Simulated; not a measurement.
A set of 12 reactions (hydrolysis), with CCSD(T)/CBS values in kJ/mol:

```json
{"reaction": "`C=C1C=C1C` + H₂O → CH₃OH + `C=C1C=C1`", "ΔE": "87.8"}
{"reaction": "`CC#CC=S` + H₂O → `CC#CO` + `C=S`", "ΔE": "112.3"}
{"reaction": "`BOB[SiH3]` + H₂O → `OB[SiH3]` + `BO`", "ΔE": "-32.1"}
{"reaction": "`[CH3][Ti]([OH])([Cl])[Cl]` + H₂O → `[OH][Ti]([OH])([Cl])[Cl]` + CH₄", "ΔE": "-144.2"}
{"reaction": "`C=CC(=O)Cl` + H₂O → `C=CC(=O)O` + HCl", "ΔE": "-38.7"}
{"reaction": "`[CH3][Ti]([OH])([OH])[Cl]` + H₂O → `[CH3][Ti]([OH])([OH])[OH]` + HCl", "ΔE": "40.8"}
{"reaction": "`N[SiH](F)[Si](N)(O)O` + H₂O → `N[Si](O)(O)O` + `N[SiH2]F`", "ΔE": "-135.0"}
{"reaction": "`[OH][GeH]([SiH3])[SiH3]` + H₂O → `[OH][GeH]([OH])[SiH3]` + SiH₄", "ΔE": "-18.6"}
{"reaction": "`Cl[SiH2][SiH2][GeH3]` + H₂O → `O[SiH2][SiH2][GeH3]` + HCl", "ΔE": "16.3"}
{"reaction": "`C[CH](C)[GeH]` + H₂O → `[OH][GeH]` + `CCC`", "ΔE": "-100.2"}
{"reaction": "`C=C[SiH2]S[SiH](Cl)Cl` + H₂O → `C=C[SiH2]O` + `S[SiH](Cl)Cl`", "ΔE": "-13.0"}
{"reaction": "`CSC(O)[SiH3]` + H₂O → `CSC(O)O` + SiH₄", "ΔE": "28.2"}
```

Program: an electronic-structure code. Geometries: PBE0-D4/def2-TZVP. ΔE: electronic, gas phase. CBS: MP2 limit from def2 TZ/QZ plus the TZ coupled-cluster correction, frozen cores. This one scheme is used for every species. Functionals use def2-TZVPP. B3LYP here is the variant with VWN-RPA as its local correlation; programs differ in this. For Ge, Ti outer-core shells are correlated without core-valence functions, which leaves a few kJ/mol of doubt a bond. Scalar relativity is left out up to krypton. One conformer a species, not always the lowest.

**Question.** Give the mean, mean absolute and largest difference (level minus CCSD(T)/CBS, kJ/mol) for: B3LYP-D4, ωB97X-V, PBE, PBE0, B3LYP, HF/def2-TZVPP, MP2/def2-TZVPP, CCSD/def2-TZVPP, CCSD(T)/def2-TZVPP, HF/def2-QZVPP, MP2/def2-QZVPP, SCS-MP2/def2-QZVPP, HF/CBS(def2), MP2/CBS(def2). (An estimate is asked.)

**Answer.** Computed: 
```json
{"level": "B3LYP-D4", "mean": "-4.9", "mean absolute": "5.8", "largest": "-14.9"}
{"level": "ωB97X-V", "mean": "-8.8", "mean absolute": "8.9", "largest": "-16.6"}
{"level": "PBE", "mean": "-4.0", "mean absolute": "8.8", "largest": "20.3"}
{"level": "PBE0", "mean": "-4.1", "mean absolute": "6.5", "largest": "-11.7"}
{"level": "B3LYP", "mean": "-11.9", "mean absolute": "11.9", "largest": "-25.4"}
{"level": "HF/def2-TZVPP", "mean": "-19.6", "mean absolute": "20.3", "largest": "-35.6"}
{"level": "MP2/def2-TZVPP", "mean": "-1.4", "mean absolute": "4.6", "largest": "-9.0"}
{"level": "CCSD/def2-TZVPP", "mean": "-7.6", "mean absolute": "7.6", "largest": "-11.8"}
{"level": "CCSD(T)/def2-TZVPP", "mean": "-5.7", "mean absolute": "5.7", "largest": "-8.7"}
{"level": "HF/def2-QZVPP", "mean": "-19.4", "mean absolute": "20.4", "largest": "-36.5"}
{"level": "MP2/def2-QZVPP", "mean": "1.9", "mean absolute": "4.7", "largest": "11.4"}
{"level": "SCS-MP2/def2-QZVPP", "mean": "-3.2", "mean absolute": "3.9", "largest": "-12.2"}
{"level": "HF/CBS(def2)", "mean": "-19.4", "mean absolute": "20.4", "largest": "-36.6"}
{"level": "MP2/CBS(def2)", "mean": "4.3", "mean absolute": "5.5", "largest": "13.4"}
```

The largest T1 diagnostic in the set is 0.024, for `[OH][Ti]([OH])([Cl])[Cl]` (customary mark 0.02).

CCSD(T)/CBS is a level of theory with its own doubt, and the functionals carry their triple-zeta basis error, so these figures describe this set and don't rank the functionals.

Wall times of runs on species here (2 to 14 atoms): PBE0-D4/def2-TZVPP single point (34 runs), 0.2 to 5.5 s each on 2 to 4 threads, plus one NVIDIA H100 GPU for 2 of the runs; B3LYP-D4/def2-TZVPP single point (34 runs), 0.25 to 8.5 s each on 2 to 4 threads, plus one NVIDIA H100 GPU for 2 of the runs; CCSD(T)/def2-QZVPP single point (8 runs), 0.95 to 87 s each on 2 threads, plus one NVIDIA H100 GPU for one of the runs; PBE0-D4/def2-TZVP relaxation (34 runs), 0.65 to 95 s each on 2 to 4 threads, plus one NVIDIA H100 GPU for 2 of the runs; CCSD(T)/def2-TZVPP single point (33 runs), 0.25 s to 6.5 min each on 2 to 4 threads, plus one NVIDIA H100 GPU for 2 of the runs; PBE0-D4/def2-TZVP vibrational analysis (28 runs), 0.8 s to 4 min each on 2 to 4 threads. They ran on various AMD EPYC, Arm Neoverse and Intel Xeon processors (where recorded). Some hosts and some GPUs were shared, and the program was a development build.
